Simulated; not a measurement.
Reactions of `C[SiH](O)O[SiH2]O`.

Calculated with an electronic-structure code (gas phase, PBE0-D4/def2-TZVP geometries, no zero-point term in ΔE). CCSD(T)/CBS is the MP2 limit (def2-TZVPP, def2-QZVPP) plus CCSD(T) − MP2 in def2-TZVPP, frozen cores. This one scheme is used for every species, atoms too. No spin–orbit coupling; open shells (•) take unrestricted orbitals. Spin–orbit coupling would lower the free atoms: a little for C, O, Si. Elements past krypton have def2 core potentials. Bonds to Ge, I are less sure, by a few kJ/mol each and by 10 to 20 or more in all where they break to atoms, as the def2 sets lack core-valence functions. Scalar relativity is left out up to krypton. Each species was taken in one conformer, which may not be the lowest.

| reaction | CCSD/CBS(def2) (eV) | CCSD(T)/CBS(def2) (eV) |
| --- | --- | --- |
| `C[SiH](O)O[SiH2]O` → `C[SiH](O)O` + `O[SiH]` | 3.28 | 3.28 |
| `C[SiH](O)O[SiH2]O` → `[O][SiH2]O`• + `C[SiH]O`• | 6.20 | 6.28 |
| `C[SiH](O)O[SiH2]O` + `[OH][GeH2][OH]` → `C[SiH](O)[O][GeH2][OH]` + `O[SiH2]O` | -0.04 | -0.06 |
| `C[SiH](O)O[SiH2]O` → `O[SiH2]C[SiH](O)O` | 1.20 | 1.17 |
| `C[SiH](O)O[SiH2]O` + HI → `C[SiH](O)I` + `O[SiH2]O` | 0.37 | 0.35 |
| `C[SiH](O)O[SiH2]O` + CH₃OH → `CO[SiH](O)O[SiH2]O` + CH₄ | -1.27 | -1.26 |
| `C[SiH](O)O[SiH2]O` + `N#CN` → `N#CN[SiH2]O` + `C[SiH](O)O` | 0.62 | 0.61 |
| `C[SiH](O)O[SiH2]O` + `N[Si](O)(Cl)Cl` → `O[SiH2]N[Si](O)(Cl)Cl` + `C[SiH](O)O` | 0.57 | 0.55 |
| `C[SiH](O)O[SiH2]O` + `C=C` → `C=C[SiH](O)O[SiH2]O` + CH₄ | -0.04 | -0.06 |
| `C[SiH](O)O[SiH2]O` → C• + 8 H• + 3 O• + 2 Si• | 55.63 | 56.33 |

Largest T1 diagnostic: 0.019, for `[O][SiH2]O`•.

Wall times of runs on species here (2 to 15 atoms): PBE0-D4/def2-TZVPP single point (20 runs), 0.25 to 8.5 s each on 2 to 4 threads, plus one NVIDIA H100 GPU for 6 of the runs; PBE0-D4/def2-TZVP vibrational analysis (12 runs), 1.7 s to 2.6 min each on 2 to 4 threads. They ran on various AMD EPYC and Arm Neoverse processors (where recorded). Some hosts and some GPUs were shared with other jobs. The program was a development build.
